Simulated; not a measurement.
The numbers below are computed, except where a source is named.
Po XXVI, 59 electrons, occupied as [Kr] 4d10 4f13. Level of theory: Dirac Kohn-Sham, PBE, spin-unpolarised, spherical densities, point nucleus; open shells are shared between the two j in proportion to 2j + 1 (a radial shooting solver on a logarithmic mesh with Libxc functionals).

Unscreened Slater integrals over Kohn-Sham orbitals (hartree). Large and small components are both included. Empty in this configuration: 5s1/2.

integral,value
"F0(4f7/2,4f7/2)",2.2477
"F2(4f7/2,4f7/2)",1.1612
"F4(4f7/2,4f7/2)",0.75020
"F6(4f7/2,4f7/2)",0.54638
"F0(4f7/2,4f5/2)",2.2606
"F2(4f7/2,4f5/2)",1.1664
"F4(4f7/2,4f5/2)",0.75324
"G2(4f7/2,4f5/2)",1.1583
"G4(4f7/2,4f5/2)",0.74823
"G6(4f7/2,4f5/2)",0.54492
"F0(4f7/2,4d5/2)",2.2116
"F2(4f7/2,4d5/2)",1.1044
"F4(4f7/2,4d5/2)",0.71691
"G1(4f7/2,4d5/2)",1.2152
"G3(4f7/2,4d5/2)",0.80728
"G5(4f7/2,4d5/2)",0.58381
"F0(4f7/2,4d3/2)",2.2398
"F2(4f7/2,4d3/2)",1.1214
"G3(4f7/2,4d3/2)",0.82332
"G5(4f7/2,4d3/2)",0.59421
"F0(4f7/2,5s1/2)",1.4905
"G3(4f7/2,5s1/2)",0.18387
"F0(4f5/2,4f5/2)",2.2737
"F2(4f5/2,4f5/2)",1.1720
"F4(4f5/2,4f5/2)",0.75656
"F0(4f5/2,4d5/2)",2.2234
"F2(4f5/2,4d5/2)",1.1063
"F4(4f5/2,4d5/2)",0.71690
"G1(4f5/2,4d5/2)",1.2083
"G3(4f5/2,4d5/2)",0.80309
"G5(4f5/2,4d5/2)",0.58089
"F0(4f5/2,4d3/2)",2.2523
"F2(4f5/2,4d3/2)",1.1240
"G1(4f5/2,4d3/2)",1.2486
"G3(4f5/2,4d3/2)",0.82593
"F0(4f5/2,5s1/2)",1.4940
"G3(4f5/2,5s1/2)",0.18041
"F0(4d5/2,4d5/2)",2.2056
"F2(4d5/2,4d5/2)",1.1263
"F4(4d5/2,4d5/2)",0.76049
"F0(4d5/2,4d3/2)",2.2323
"F2(4d5/2,4d3/2)",1.1373
"G2(4d5/2,4d3/2)",1.1312
"G4(4d5/2,4d3/2)",0.76397
"F0(4d5/2,5s1/2)",1.4892
"G2(4d5/2,5s1/2)",0.17909
"F0(4d3/2,4d3/2)",2.2604
"F2(4d3/2,4d3/2)",1.1504
"F0(4d3/2,5s1/2)",1.4965
"G2(4d3/2,5s1/2)",0.17063
"F0(5s1/2,5s1/2)",1.2488

Timing: the run behind this took 0.2 s of wall time on one thread (processor not recorded).
